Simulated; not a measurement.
The program was given this input:
Input:
```yaml
crystal:
  periodic: [false, false, false]
  atoms:
    - {symbol: Te, position_ang: [-0.00000000, -0.00000000, -1.30099916]}
    - {symbol: Te, position_ang: [0.00000000, 0.00000000, 1.30099916]}
basis:
  gaussian:
    orbitals: def2-SVP
hamiltonian:
  xc: cam_b3lyp
magnetization: {spin_polarized: true, initial_magnetization: 2}
```

Task: What <S^2> does CAM-B3LYP/def2-SVP run with an electronic-structure code give?

Result: 2.008

Task: What is the computed number of basis functions (CAM-B3LYP/def2-SVP)?

Result: 52

Task: What total energy does CAM-B3LYP/def2-SVP give?

Result: -536.0428 Eh
